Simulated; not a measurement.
C₃H₁₅Al₃O₃⁺, that is (H2Al-mu-OMe)3 with one electron fewer. Total charge 1; doublet. Geometry PBE-D4/def2-SVP, that of the neutral singlet; atoms count from 1.

| atom | x (Å) | y (Å) | z (Å) |
| --- | --- | --- | --- |
| Al1 | -0.517 | 0.275 | 1.795 |
| H2 | -1.781 | 0.015 | 2.743 |
| H3 | 0.870 | 0.887 | 2.303 |
| O4 | -1.095 | 1.249 | 0.302 |
| C5 | -2.510 | 1.369 | 0.024 |
| Al6 | 0.130 | 1.960 | -0.947 |
| H7 | -0.740 | 2.447 | -2.198 |
| H8 | 1.227 | 2.876 | -0.229 |
| O9 | 0.970 | 0.305 | -1.278 |
| C10 | 2.383 | 0.285 | -1.551 |
| Al11 | 0.011 | -1.287 | -1.010 |
| H12 | -1.446 | -1.074 | -1.631 |
| H13 | 0.982 | -2.503 | -1.401 |
| O14 | -0.096 | -1.311 | 0.866 |
| C15 | 0.395 | -2.411 | 1.650 |
| H16 | -3.081 | 0.948 | 0.875 |
| H17 | -2.782 | 2.436 | -0.102 |
| H18 | -2.762 | 0.810 | -0.900 |
| H19 | 2.585 | 0.706 | -2.558 |
| H20 | 2.926 | 0.883 | -0.790 |
| H21 | 2.748 | -0.761 | -1.527 |
| H22 | 0.869 | -3.160 | 0.985 |
| H23 | -0.440 | -2.892 | 2.201 |
| H24 | 1.155 | -2.054 | 2.378 |

Q: Estimate the Mulliken populations from the PBE0/def2-TZVP orbitals of the program.

A: 
```csv
atom,charge (e),spin (α − β)
Al1,0.36,0.04
H2,0.00,0.14
H3,-0.01,0.13
O4,-0.28,0.00
C5,-0.25,0.00
Al6,0.35,0.04
H7,0.00,0.15
H8,0.00,0.15
O9,-0.26,0.01
C10,-0.25,0.00
Al11,0.36,0.03
H12,-0.06,0.10
H13,-0.03,0.10
O14,-0.23,0.09
C15,-0.26,0.00
H16,0.17,0.00
H17,0.18,0.00
H18,0.18,0.00
H19,0.18,0.00
H20,0.17,0.00
H21,0.17,0.00
H22,0.18,0.00
H23,0.18,0.01
H24,0.17,0.01
```
Mulliken values and Mayer orders depend strongly on the basis.

Q: Where does the spin sit?

A: Summed by element: Al 0.11, H 0.79, O 0.10, C 0.00, of 1 unpaired in all. Largest on single atoms: H7 0.15, H8 0.15, H2 0.14.

Q: And the Mayer bond orders between bonded heavy atoms (over 0.3)?

A: Al1–O4 0.72 (1.87 Å); Al1–O14 0.73 (1.89 Å); O4–C5 0.85 (1.45 Å); O4–Al6 0.70 (1.89 Å); Al6–O9 0.72 (1.89 Å); O9–C10 0.87 (1.44 Å); O9–Al11 0.71 (1.88 Å); Al11–O14 0.71 (1.88 Å); O14–C15 0.88 (1.44 Å).
